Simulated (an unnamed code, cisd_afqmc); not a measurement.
Species: SeOF, charge 0, doublet. SeOF (SMILES [O][Se]F, doublet).
B3LYP-D3(BJ)/def2-TZVP minimum from the unnamed code:
```
Se
O 1 1.6203
F 1 1.7720 2 105.19
```
Charge 0, spin multiplicity 2.

Atomisation energy term by term, kcal/mol (programs: unnamed code, cisd_afqmc). Radicals and triplets start from unrestricted determinants; spin-orbit coupling is neglected. Correlated methods leave the cores frozen (noble-gas shells, and filled d and f shells in the p block). No relativity. AFQMC is phaseless with a CISD trial state; ± is one standard error, without the phaseless bias. Outlying blocks are dropped, and bars are widened where a walk drifts. Over all cases where full CI ran beside it in this data, AFQMC minus full CI had a median of +0.1 mEh and passed +0.4 mEh in a tenth of the cases. CBS(X,Y): correlation extrapolated as X^-3, Hartree-Fock from the larger set (Q,5: extrapolated as (X+1)exp(-9√X)). A bracket is a step between two methods taken in the basis named. The UHF reference of FOSe ([O][Se]F, doublet) is spin-contaminated (<S^2> up to 0.04 over the pure value in the sets run).

```
term                                                basis  kcal/mol
-----------------------  --------------------------------  --------
Hartree-Fock                         CBS(cc-pVQZ,cc-pV5Z)     68.38
CCSD correlation                     CBS(cc-pVQZ,cc-pV5Z)    106.93
(T)                                  CBS(cc-pVQZ,cc-pV5Z)     12.84
CCSDT(Q) - CCSD(T)                                cc-pVTZ      1.52
minus zero-point energy  B3LYP-D3(BJ)/def2-TZVP, harmonic     -2.69
sum: D0                                                       187.0
```

The step beyond CCSD(T) by other levels: AFQMC/CISD in cc-pVDZ 1.68 ± 0.27; CCSDT(Q) in cc-pVDZ 2.19 kcal/mol.
